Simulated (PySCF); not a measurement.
Electrostatic solvation of a mixed set.

Computed with PySCF at PBE0/pcSseg-1, non-relativistic, each on one gas-phase PBE0-D3(BJ)/def2-SVP geometry that isn't relaxed in the solvent. The solvent is an IEF-PCM continuum (van der Waals radii × 1.2). Only the electrostatic response of the medium enters. Spin–orbit coupling is left out although an atom past zinc is present.

**Question.** Order them by E(solvent) − E(gas) in chloroform (ε = 4.711), most negative first (kcal/mol).
A. `[F:1][B:2]([F:3])[C@@H:4]1[CH2:5][CH2:6][O+:7]([GaH3-:8])[CH2:9]1` with F1–B2–C4–C5 -45°, B2–C4–C5–C6 -101°, C4–C5–C6–O7 7°, C5–C6–O7–Ga8 88°, C6–O7–C9–C4 45°
B. `[F:1][CH:2]([F:3])[O:4][C@@H:5]1[CH2:6][CH2:7][O:8][BH:9][O:10]1` with F1–C2–O4–C5 70°, C2–O4–C5–C6 -173°, O4–C5–C6–C7 -171°, C5–C6–C7–O8 53°, C6–C7–O8–B9 -27°, C7–O8–B9–O10 -1°
C. `[CH3:1][P@:2](=[O:3])([O-:4])[CH:5]1[CH2:6][CH2:7]1` (charge -1) with C1–P2–C5–C6 -76°

**Answer.** C (-49.6), A (-5.2), B (-4.6).

```json
{"SMILES": "C[P@](=O)([O-])C1CC1", "charge": "-1", "ΔE (kcal/mol)": "-49.6", "polarisation term (kcal/mol)": "-51.7", "HOMO shift (eV)": "-3.61", "dipole gas (D)": "–", "dipole solvent (D)": "–", "atoms": "15"}
{"SMILES": "FB(F)[C@@H]1CC[O+]([GaH3-])C1", "charge": "0", "ΔE (kcal/mol)": "-5.2", "polarisation term (kcal/mol)": "-5.8", "HOMO shift (eV)": "+0.12", "dipole gas (D)": "4.61", "dipole solvent (D)": "5.38", "atoms": "19"}
{"SMILES": "FC(F)O[C@@H]1CCOBO1", "charge": "0", "ΔE (kcal/mol)": "-4.6", "polarisation term (kcal/mol)": "-5.0", "HOMO shift (eV)": "+0.18", "dipole gas (D)": "2.38", "dipole solvent (D)": "2.79", "atoms": "17"}
```

The ion comes first with 49.6 kcal/mol, the neutral species gain 5.2 at most. The polarisation term is half the interaction of the solute with the induced surface charges. No dipole is given for ions, as it depends on the origin.

Cost: 6 timed runs behind this (PBE0/pcSseg-1 NMR shielding; inputs of 15 to 19 atoms) needed 41 to 85 s of wall time each (median 60 s), on one thread of Arm Neoverse N1 or Arm Neoverse V2 (where recorded). Some hosts were shared with other jobs.
